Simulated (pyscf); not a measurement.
Structures and frequencies: ωB97X-D3(BJ)/def2-SVP in PySCF. Correlated levels are frozen-core, on RHF or UHF. ΔMP2 is the change of the MP2 total energy from the triple- to the quadruple-zeta basis.

SMILES: C[Te][TeH]
```xyz
7

C     -1.4329     0.8910     0.2370
Te    -1.9948    -0.6981    -1.0952
Te    -0.5574    -2.6212     0.0516
H     -0.3571     1.0862     0.1491
H     -1.9993     1.7844    -0.0645
H     -1.6918     0.6170     1.2670
H      0.8326    -2.3335    -0.8127
```

**Question.** How much does it cost (ΔH, 298 K, CCSD(T)/def2-TZVPP + ΔMP2(QZVPP)) to split H₃C–Te–TeH at its Te–Te bond into H₃C–Te• + TeH•?

**Answer.** Te–Te to H₃C–Te• + TeH•: 51.4 kcal/mol. Other isomers of H₃C–Te• were not searched in full and may lie lower. The CCSD(T) − MP2 part came from the unnamed code, without density fitting, on the same reference. The frozen core leaves the outer d or s,p core shells of the metals and heavy elements correlated in the MP2 and CC values, and def2-TZVPP describes them poorly, which can shift differences by a few kcal/mol. Left out: the spin-orbit lowering of both radicals, TeH• and H₃C–Te•, which is large for tellurium and would make the bond weaker. Elements past Kr carry the def2 core potentials, without spin-orbit coupling.
